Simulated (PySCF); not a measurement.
NMR parameters of PdCpI(PH3)

PdCpI(PH3), C5H8IPPd, point group C1.

Bonds: Pd1-C2, Pd1-C3, Pd1-C4, Pd1-C5, Pd1-C6, Pd1-I12, Pd1-P13, C2-C3, C2-C6, C3-C4, C4-C5, C5-C6. C2 carries H7; C3 carries H8; C4 carries H9; C5 carries H10; C6 carries H11; P13 carries H14, H15, H16.

GIAO calculations in PySCF 2.14.0 with density-fitted response routines on the PBE0-D3(BJ)/def2-SVP structure: isolated species, scalar relativity only through the core potential, equivalent atoms averaged; basis pcSseg-1 (def2-TZVP on I, def2-TZVP on Pd).

(1) Give the isotropic shieldings (ppm) with KT2, PBE0.

(2) And the chemical shifts, against references computed in the same way?

(3) Which part of the shielding of P13 depends on the functional?

## Answers

(1) 
| atoms | environment | KT2 | PBE0 |
| --- | --- | --- | --- |
| P13 | phosphorus bonded to Pd, 3 H | 478.5 | 457.8 |
| C2/C3/C4/C5/C6 | carbon bonded to 2 C, Pd, H | 87.1 | 80.8 |
| H7/H8/H9/H10/H11 | hydrogen on a carbon bonded to 2 C, Pd | 25.54 | 25.56 |
| H14/H15/H16 | hydrogen on a phosphorus bonded to Pd | 26.73 | 27.00 |
| HOMO–LUMO gap (eV) | – | 1.38 | 3.23 |

(2) 
```json
{"atoms": "P13", "nucleus, reference": "³¹P, H3PO4", "KT2": "-153.1", "PBE0": "-147.6"}
{"atoms": "C2/C3/C4/C5/C6", "nucleus, reference": "¹³C, TMS", "KT2": "96.2", "PBE0": "103.6"}
{"atoms": "H7/H8/H9/H10/H11", "nucleus, reference": "¹H, TMS", "KT2": "5.64", "PBE0": "5.71"}
{"atoms": "H14/H15/H16", "nucleus, reference": "¹H, TMS", "KT2": "4.45", "PBE0": "4.26"}
```

(3) Diamagnetic: KT2 969, PBE0 967 ppm; paramagnetic: KT2 -491, PBE0 -509 ppm. The diamagnetic part, set mainly by inner electrons, hardly moves; the paramagnetic part goes with low-lying magnetically allowed excitations and carries the spread.

I, Pd is described by an effective core potential, so it has no shielding of its own here; spin–orbit effects on the atoms bonded to it, which can be large, are absent, and the values of these neighbours are rough. Experimental scales use liquid or dissolved standards, which lie at an offset from isolated H3PO4.

Cost: of two timed runs behind this (inputs of 16 atoms), the shorter took 2.5 min of wall time and the longer 3.1 min, on one thread of Intel Xeon at 2.5 GHz. The hosts were shared with other jobs.
